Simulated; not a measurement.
Results of a calculation; reference values are marked as such.
All-electron atom: W4+ in [Xe] 4f14 5d1.75 6p0.25 (fractional occupations, a model configuration).

Code: a radial shooting solver on a logarithmic mesh with Libxc functionals. Model: scalar-relativistic Kohn-Sham, exchange-only LDA, spin-polarised, spherical densities, point nucleus; open shells are filled with parallel spins first (spin-orbit coupling, left out, can overturn this in heavy ions).

Energy parts (eV):
| part | energy |
|---|---|
| total | -438710.44 |
| kinetic | 483545.86 |
| electron-nucleus | -1082278.31 |
| Hartree | 168305.80 |
| exchange | -8283.79 |

Orbitals (lengths in bohr, moments of r in powers of bohr; r(90%) holds 90 % of the orbital's charge):
orbital  occ.  eigenvalue (eV)  r(90%)       <r^4>
1s up       1        -69481.75  0.0334   5.825e-07
1s down     1        -69481.75  0.0334   5.825e-07
2s up       1        -12029.07   0.120  0.00008765
2s down     1        -12028.97   0.120  0.00008765
2p up       3        -10528.94   0.113  0.00006880
2p down     3        -10528.86   0.113  0.00006880
3s up       1        -2802.876   0.295    0.003227
3s down     1        -2802.837   0.295    0.003227
3p up       3        -2358.735   0.301    0.003470
3p down     3        -2358.693   0.301    0.003470
3d up       5        -1847.136   0.283    0.002680
3d down     5        -1847.068   0.283    0.002680
4s up       1        -611.7248   0.646     0.07581
4s down     1        -611.6299   0.646     0.07578
4p up       3        -465.9966   0.696      0.1012
4p down     3        -465.8986   0.695      0.1011
4d up       5        -281.3264   0.768      0.1490
4d down     5        -281.2002   0.767      0.1485
5s up       1        -122.4335    1.52       2.318
5s down     1        -121.3405    1.51       2.271
5p up       3         -86.0222    1.78       4.301
5p down     3         -84.5766    1.76       4.172
4f up       7         -76.5588    1.01      0.4917
4f down     7         -76.2858   0.998      0.4731
5d up    1.75         -44.1562    2.49       16.24
5d down     0         -42.0704    2.46       15.60
6p up    0.25         -30.0675    4.06       118.1
6p down     0         -27.6776    4.15       127.7

The highest occupied level is 6p up at -30.068 eV. The configuration is held as typed, so some empty levels lie below it. Spin moment in Bohr magnetons: 2. The density falls to 0.001 e/bohr^3 at r = 3.40 bohr. Summed over all electrons, <r^2> = 32.74 bohr^2, which gives a Langevin (diamagnetic) susceptibility term of -25.9 x 10^-6 cm^3/mol.

The calculation behind this took 0.34 s of wall time on one thread (processor not recorded).
